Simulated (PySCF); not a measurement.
Al(F)(Br)(OMe) (CH3AlBrFO), SMILES C[O][Al]([F])[Br]. Atoms are numbered in the order given.

```xyz
8

Al     0.6792    -0.5165     0.0000
F      2.3329    -0.5058     0.0000
Br    -0.4293     1.4316     0.0000
O     -0.1129    -1.9937     0.0000
C     -1.4224    -2.4925     0.0000
H     -1.5903    -3.1216    -0.8914
H     -1.5903    -3.1216     0.8914
H     -2.1828    -1.6898     0.0000
```
Charge 0, spin multiplicity 1.

Geometry optimised at B3LYP-D3(BJ)/def2-SVP. The structure was generated by enumeration; whether it is a known compound was not checked. The values are those of a single conformer.

Calculation: M06-2X/def2-TZVP (PySCF).

ESP charges are fitted to the potential on shells at 1.4 to 2.0 van der Waals radii. Atomic charges (e):

```
atom  ESP fit    IAO  Mulliken  meta-Löwdin  Löwdin
----  -------  -----  --------  -----------  ------
Al1      0.96   1.32      0.73         1.23   -0.35
F2      -0.42  -0.58     -0.34        -0.54   -0.02
Br3     -0.25  -0.29     -0.22        -0.29    0.32
O4      -0.37  -0.69     -0.34        -0.64    0.08
C5      -0.31  -0.17     -0.23        -0.09   -0.35
H6       0.15   0.14      0.14         0.11    0.11
H7       0.15   0.14      0.14         0.11    0.11
H8       0.09   0.12      0.13         0.10    0.11
```
